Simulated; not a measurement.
Polarisability of neutral beryllium, [He] 2s2, at imaginary frequency. Method: non-relativistic Kohn-Sham, exchange-only LDA, spin-polarised, spherical densities, point nucleus; computed with a radial shooting solver on a logarithmic mesh with Libxc functionals. Response by self-consistent Sternheimer equations with the Hartree and adiabatic exchange-only LDA kernel.

| w (hartree) | alpha1(iw) (bohr^3) | alpha2(iw) (bohr^5) |
|---|---|---|
| 0.00266 | 47.12 | 455.5 |
| 0.0143 | 46.81 | 454.0 |
| 0.0360 | 45.19 | 446.2 |
| 0.0697 | 40.63 | 422.6 |
| 0.118 | 32.37 | 373.4 |
| 0.186 | 22.30 | 297.5 |
| 0.280 | 13.57 | 210.2 |
| 0.413 | 7.592 | 132.2 |
| 0.605 | 4.033 | 74.93 |
| 0.892 | 2.053 | 38.68 |
| 1.35 | 0.9953 | 18.14 |
| 2.12 | 0.4513 | 7.584 |
| 3.59 | 0.1848 | 2.692 |
| 6.94 | 0.06130 | 0.7296 |
| 17.5 | 0.01173 | 0.1157 |

Static values: alpha1 = 47.13 bohr^3 (6.984 angstrom^3; uncoupled 88.52), alpha2 = 455.5 bohr^5, alpha3 = 8434 bohr^7. C6 = 295.1, C8 = 16950, triple-dipole C9 = 10340 atomic units. One-pole (London) frequency 4 C6 / (3 alpha1^2) = 0.177 hartree, against 0.170 for minus the highest occupied eigenvalue. The dipole shielding factor is 1.000, as the force sum rule N/Z = 1.000 demands. Recommended static value: 37.74 bohr^3 (Schwerdtfeger and Nagle, 2023 table).

Time and hardware: the run behind this needed 0.16 s on one thread (processor not recorded).
